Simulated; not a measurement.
Values are calculated unless marked as measured or tabulated.
Question: These are the eigenvalues of the occupied orbitals of an atom or ion with whole-number occupations (eV). Level of theory: scalar-relativistic Kohn-Sham, LB94 model potential, spin-polarised, spherical densities, finite nucleus; Fermi nuclear charge, rms radius of each element as measured or else 0.836 A^(1/3) + 0.57 fm (a radial shooting solver on a logarithmic mesh with Libxc functionals).

| orbital | eigenvalue |
|---|---|
| 1s | -117018.3 |
| 2s | -24818.65 |
| 2p | -21335.61 |
| 3s | -8838.688 |
| 3p | -7858.318 |
| 3d | -7028.076 |
| 4s | -4409.802 |

Which element is it, and in what charge state? The configuration may be excited. Open shells, if any, are filled with parallel spins first.

Answer: Z = 91, protactinium, charge +61: Pa61+ in [Ar] 3d10 4s2. The list shows which subshells hold electrons but not how many an open one holds; the 1s level, -4300.3 hartree, gives Z - s = 92.7 by -(Z - s)^2/2, which with screening and relativity narrows Z to a few neighbours, and the depths of the outer levels then fix element, charge and occupations together.

The calculation behind this needed 0.16 s of wall time on one thread (processor not recorded).
